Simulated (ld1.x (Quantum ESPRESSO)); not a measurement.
## u(r) = r·R(r): atom against pseudo-atom (U (Z = 92))

Columns: radius, all-electron u(r) and pseudo u(r) of the 7s shell (level -5.28 eV) of uranium in the configuration [Rn] 5f3 6d1 7s1 7p1; LDA (PZ), scalar-relativistic, TM semilocal scheme, ld1.x (Quantum ESPRESSO) 7.5.

```
r (bohr)  all-electron  pseudo
   0.210       -0.1016  0.0288
   0.420        0.1058  0.0567
   0.630        0.1403  0.0827
   0.840       -0.0981  0.1066
   1.050       -0.2637  0.1286
   1.260       -0.2793  0.1505
   1.470       -0.1882  0.1754
   1.680       -0.0470  0.2072
   1.890        0.1043  0.2504
   2.100        0.2429  0.3077
   2.310        0.3583  0.3774
   2.520        0.4476  0.4502
   2.730        0.5118  0.5119
   2.940        0.5538  0.5538
   3.150        0.5770  0.5770
   3.360        0.5852  0.5852
   3.570        0.5814  0.5814
   3.780        0.5685  0.5685
   3.990        0.5489  0.5489
   4.200        0.5244  0.5244
   4.410        0.4967  0.4967
   4.620        0.4671  0.4671
   4.830        0.4364  0.4364
   5.040        0.4056  0.4056
   5.250        0.3751  0.3751
   5.460        0.3455  0.3455
```

**Question.** How many radial nodes do the two functions have?

**Answer.** The all-electron 7s function has n − l − 1 = 6 (the table is too coarse to show those close to the nucleus); the pseudo-wave has 0, since the states of the same l below it are removed with the core.

**Question.** At about which radius was the pseudo-wave matched?

**Answer.** 2.85 bohr, where the columns begin to agree (steps of 0.21 bohr).

**Question.** Where does each function peak?

**Answer.** Outermost all-electron maximum near 3.36 bohr, pseudo maximum near 3.36 bohr (to the table’s step).

**Question.** Is the pseudo-wave norm-conserving?

**Answer.** Yes: the TM semilocal scheme keeps the norm inside the radius equal to the all-electron one, which fixes the energy derivative of the logarithmic derivative at the level.

Timing: the run behind this took 3.8 s of wall time on one thread (processor not recorded).
